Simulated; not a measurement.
CaF, charge +1, singlet, at a GFN2-xTB geometry (such geometries of metal compounds can be far from the true shape).

Here is a job for the program.
Input:
```yaml
crystal:
  periodic: [false, false, false]
  atoms:
    - {symbol: Ca, position_ang: [-0.00000000, -0.00000000, -0.61305209]}
    - {symbol: F, position_ang: [0.00000000, 0.00000000, 1.36233797]}
basis:
  gaussian:
    orbitals: 6-31G__.json
hamiltonian:
  xc: {name: wB97M-V}
total_charge: 1
```
The basis file holds 6-31G** in the JSON format of the Basis Set Exchange.

What does this run give for the number of basis functions, total energy?


The number of basis functions comes out as 50 and the total energy is -777.178368 Ha.
